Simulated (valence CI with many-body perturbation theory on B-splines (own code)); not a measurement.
# Valence orbitals of Ts54+

Method: configuration interaction combined with many-body perturbation theory (CI+MBPT): three valence electrons over a frozen Dirac-Fock core [Kr] 4d10 4f14, a basis of 11 s, 11 p, 10 d, 8 f, 5 g, 2 h functions for each j, with the one-electron correlation potential Σ1 (screened to all orders), the two-electron term Σ2, the three-electron term Σ3, Breit, model QED; selected single and double excitations, second order for the rest, scaled by the run's own slope (own B-spline code, finite nucleus).

No measured spectrum was set against this ion. As an estimate, large intervals hold to a few tenths of a per cent, small ones and those within an open d or f shell to about a per cent. The list stops below the first excitations out of the core. The start configuration was taken from a lighter ion of the sequence.

These are the spectroscopic orbitals of the CI (the correlating ones are not listed), shaped by the core and the other valence electrons. h is the expectation value of the core's Dirac-Fock operator, without the valence repulsion; Σ1 is computed up to l = 3 at one energy for each symmetry, that of its lowest orbital but kept below the first core excitation, so for empty shells it is not the orbital's own correlation shift; Breit and QED include the response of the core.

| Orbital | h (hartree) | Σ1 (cm⁻¹) | Breit (cm⁻¹) | QED (cm⁻¹) | ⟨r⟩ (bohr) |
| --- | --- | --- | --- | --- | --- |
| 5s1/2 | -112.78 | -30198 | 35158 | 22966 | 0.3871 |
| 6s1/2 | -70.102 | -10844 | 16304 | 10927 | 0.6220 |
| 7s1/2 | -47.945 | -5350 | 8833 | 6081 | 0.9108 |
| 8s1/2 | -34.88 | -3099 | 5411 | 3749 | 1.253 |
| 9s1/2 | -26.52 | -1973 | 3560 | 2476 | 1.650 |
| 10s1/2 | -20.844 | -1340 | 2468 | 1721 | 2.101 |
| 5p1/2 | -108.2 | -31756 | 53280 | 5910 | 0.3877 |
| 6p1/2 | -67.727 | -11402 | 24959 | 2817 | 0.6290 |
| 7p1/2 | -46.564 | -5702 | 13463 | 1592 | 0.9223 |
| 8p1/2 | -34.009 | -3327 | 8326 | 989 | 1.270 |
| 9p1/2 | -25.936 | -2129 | 5512 | 657 | 1.672 |
| 10p1/2 | -20.434 | -1451 | 3839 | 458 | 2.128 |
| 5p3/2 | -94.14 | -20441 | 19783 | 5775 | 0.4487 |
| 6p3/2 | -60.738 | -8391 | 9856 | 2923 | 0.7035 |
| 7p3/2 | -42.544 | -4451 | 6882 | 1704 | 1.011 |
| 8p3/2 | -31.481 | -2686 | 4351 | 1081 | 1.373 |
| 9p3/2 | -24.241 | -1757 | 2927 | 729 | 1.790 |
| 10p3/2 | -19.243 | -1217 | 2064 | 515 | 2.261 |
| 5d3/2 | -87.193 | -19626 | 17857 | -499 | 0.4520 |
| 6d3/2 | -57.04 | -8498 | 9158 | -233 | 0.7166 |
| 7d3/2 | -40.346 | -4639 | 5410 | -130 | 1.034 |
| 8d3/2 | -30.069 | -2848 | 3461 | -80.1 | 1.406 |
| 9d3/2 | -23.281 | -1886 | 2349 | -53.1 | 1.832 |
| 5d5/2 | -84.899 | -17714 | 12125 | 354 | 0.4658 |
| 6d5/2 | -55.843 | -7801 | 6196 | 204 | 0.7331 |
| 7d5/2 | -39.637 | -4282 | 3759 | 127 | 1.054 |
| 8d5/2 | -29.613 | -2638 | 2400 | 84.1 | 1.428 |
| 9d5/2 | -22.971 | -1751 | 1627 | 58.4 | 1.858 |
| 5f5/2 | -76.553 | -17079 | 7351 | -957 | 0.4636 |
| 6f5/2 | -51.49 | -7605 | 3976 | -508 | 0.7431 |
| 7f5/2 | -37.062 | -4201 | 2367 | -304 | 1.076 |
| 8f5/2 | -27.96 | -2603 | 1532 | -196 | 1.463 |
| 5f7/2 | -75.882 | -16051 | 4186 | -499 | 0.4689 |
| 6f7/2 | -51.125 | -7100 | 2140 | -260 | 0.7493 |
| 7f7/2 | -36.839 | -3911 | 1262 | -153 | 1.083 |
| 8f7/2 | -27.813 | -2422 | 804 | -98.4 | 1.471 |
| 5g7/2 | -67.966 |  | 2452 | -316 | 0.4491 |
| 6g7/2 | -47.193 |  | 1248 | -209 | 0.7411 |
| 7g7/2 | -34.544 |  | 696 | -136 | 1.086 |
| 5g9/2 | -67.821 |  | 644 | -161 | 0.4512 |
| 6g9/2 | -47.085 |  | 287 | -111 | 0.7438 |
| 7g9/2 | -34.47 |  | 151 | -72.5 | 1.089 |
| 6h9/2 | -45.361 |  |  |  | 0.6964 |
| 6h11/2 | -45.319 |  |  |  | 0.6975 |

Among the shells of the start configuration 5s2 5p1, Σ1 is largest in size for 5p1/2, where it is 0.13 % of h.

Lowest root of each symmetry, sizes in configuration state functions:

```csv
J,Parity,Roots,Reference,Variational,Second order,Change by selected CI (cm⁻¹),Change by second order (cm⁻¹)
1/2,even,2,74,3699,5239,-4150,0
1/2,odd,1,70,1892,4781,-3976,-1
3/2,odd,1,118,3091,12437,-3402,-3
```

Timing: the calculation behind this needed 95 s of wall time on one thread of Arm Neoverse V1. The host was shared with other jobs, which can slow a run.
